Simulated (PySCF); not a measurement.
# H₂AlO (charge 1, multiplicity 1)

Calculation: B3LYP-D3(BJ)/def2-TZVP in PySCF. In this run the bonds changed from the drawn structure [O+][AlH2].

The HOMO is -15.92 eV and the LUMO comes out as -8.14 eV. The HOMO–LUMO gap is 7.78 eV. The total energy comes out as -318.6637 Ha and the cost comes out as very roughly 5 core-seconds.

```xyz
4

O      0.3528     0.8748     0.0040
Al    -0.2441    -0.6048    -0.0041
H      0.7110     1.7622     0.0126
H     -0.8198    -2.0321    -0.0125
```
Charge +1, spin multiplicity 1.
